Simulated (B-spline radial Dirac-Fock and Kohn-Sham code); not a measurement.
What relativity does to the binding energies of Es⁵⁺

System: Es⁵⁺, configuration 1s2 2s2 2p6 3s2 3p6 3d10 4s2 4p6 4d10 4f14 5s2 5p6 5d10 5f8 6s2 6p6.

Both columns are ΔSCF binding energies of the configuration average from a B-spline atomic structure program: non-relativistic Hartree-Fock with a point nucleus, and Dirac-Fock with a finite nucleus and the Coulomb interaction alone, averaged over the two j levels with weights 2j+1.

```
shell  Hartree-Fock (eV)  Dirac-Fock (eV)  shift (eV)  shift (%)
   1s           117706.5         139424.8   +21718.28     +18.45
   2s            20926.7          27007.9    +6081.24     +29.06
   2p            20272.1          22383.8    +2111.65     +10.42
   3s             5513.3           7097.1    +1583.79     +28.73
   3p             5188.9           5800.1     +611.19     +11.78
   3d             4589.1           4557.3      -31.84      -0.69
   4s             1530.1           1974.5     +444.34     +29.04
   4p             1375.3           1540.4     +165.17     +12.01
   4d             1087.4           1074.6      -12.81      -1.18
   4f              684.6            632.2      -52.41      -7.66
   5s              403.2            517.9     +114.65     +28.43
   5p              338.1            375.2      +37.14     +10.99
   5d              221.2            213.5       -7.71      -3.48
   5f              85.49            73.99      -11.50     -13.45
   6s              106.2            130.1      +23.87     +22.47
   6p              83.51            89.50       +5.99      +7.17
```

Relativity binds 1s, 2s, 2p, 3s, 3p, 4s, 4p, 5s, 5p, 6s, 6p more strongly, among those listed most of all 2s in relative terms, and 3d, 4d, 4f, 5d, 5f more weakly, because the contracted s and p shells screen the nucleus better.

Values without a named source are computed, but for edge energies of neutral atoms, which are taken from tables.
